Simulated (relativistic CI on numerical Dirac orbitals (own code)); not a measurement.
# Am4+: sensitivity of the levels to the model

Base calculation: Dirac-Coulomb-Breit CI, separate exchange-only KLI orbitals for each configuration, model QED (radiative potential, 1s self-energy scaled to tabulated hydrogen-like ionisation energies), valence Slater integrals scaled by 0.85, P86 correlation energy added to each configuration.

Configurations in the expansion (outside the closed core [Rn]): 5f5, 5f4 6d, 5f4 7s, 5f4 7p, 5f4 8s, 5f4 8p, 5f3 7s2. Levels of other configurations are missing.

Variants: (1) self-excluded LDA correlation estimate; (2) valence Slater integrals scaled by 0.75; (3) configuration mixing switched off; (4) one mean potential for all configurations. Shifts of the energy above 5f5 6H°_5/2, in cm⁻¹, for the lowest level and the first level of each name with at least 55 % of one term (blank where a level changes its place among those of its configuration and J or its character, or is not in the variant):

| Level | Base | Δ(1) | Δ(2) | Δ(3) | Δ(4) |
| --- | --- | --- | --- | --- | --- |
| 5f5 6H°_5/2 | 0.0 | 0.0 | 0.0 | 0.0 | 0.0 |
| 5f5 6H°_7/2 | 3903.8 | -0.1 | +313.3 | -16.1 | -349.5 |
| 5f5 6H°_9/2 | 7439.6 | -0.1 | +386.5 | -24.2 | -566.7 |
| 5f5 6F°_3/2 | 8606.2 | +0.1 | -313.7 | +17.3 | -193.0 |
| 5f5 6F°_1/2 | 9035.2 | 0.0 | -156.0 | -1.6 | -308.0 |
| 5f5 6H°_11/2 | 10456.4 | -0.1 | +263.2 | -24.4 | -660.8 |
| 5f5 6F°_7/2 | 12000.5 | +0.1 | -260.1 | +16.9 | -385.6 |
| 5f5 6H°_13/2 | 12973.0 | -0.1 | -0.3 | -20.0 | -657.3 |
| 5f5 6F°_9/2 | 15431.4 | +0.1 | -303.1 | +16.0 | -557.8 |
| 5f5 6F°_11/2 | 18600.8 | +0.1 | -479.6 | +13.4 | -644.3 |
| 5f5 4F°_3/2 | 19133.6 | +0.5 | -866.5 | +90.8 | -275.0 |
| 5f5 4I°_9/2 | 20638.2 | +0.3 | -1341.3 | +48.1 | -74.8 |
| 5f5 4M°_17/2 | 23154.4 | -0.1 | -1266.2 | -12.2 | -257.5 |
| 5f5 2P°_1/2 | 24430.7 | +0.6 | -1836.5 | +108.4 | +78.9 |
| 5f5 4M°_19/2 | 26674.9 | -0.1 | -1412.3 | -14.1 | -362.0 |
| 5f5 4F°_5/2 | 26876.5 | +0.6 | -1175.0 | +95.9 | -483.2 |
| 5f5 4M°_21/2 | 28469.4 | -0.1 | -1656.3 | -14.4 | -315.8 |
| 5f5 4K°_17/2 | 32851.4 | 0.0 | -1486.4 | +2.3 | -560.9 |
| 5f5 4G°_5/2 | 33157.5 | +0.7 | -2059.2 | +116.2 | -275.4 |
| 5f5 4K°_15/2 | 34708.0 | +0.1 | -1549.0 | +10.1 |  |
| 5f5 4P°_1/2 | 35366.5 | +0.5 | -1790.6 | +76.9 | -500.2 |
| 5f5 2N°_19/2 | 37356.0 | 0.0 | -1982.0 | -4.9 | -460.8 |

At this charge configurations can still be misplaced by up to about 7 % of their energy. Levels and lines within the n = 5 or 6 shells can be off by up to 10 % or somewhat more, and those that change n by about 2 %, since core polarisation is missing.

Ionisation energy from the two ground configurations alone: base 51.85 eV; self-excluded LDA correlation estimate 52.1 eV; valence Slater integrals scaled by 0.75 51.8 eV. The NIST ASD value (theoretical) is 50 eV. The gap of more than 2 % comes from missing correlation, or from a tabulated value that is itself an estimate.

LS names give the leading component of a level, which can be under half, so a name can repeat, a term be missing and a line seem to break the LS rules.

Time and hardware: 5 timed runs behind this took 1.6 to 2.3 s of wall time each (median 2.3 s), on one thread (processor not recorded).
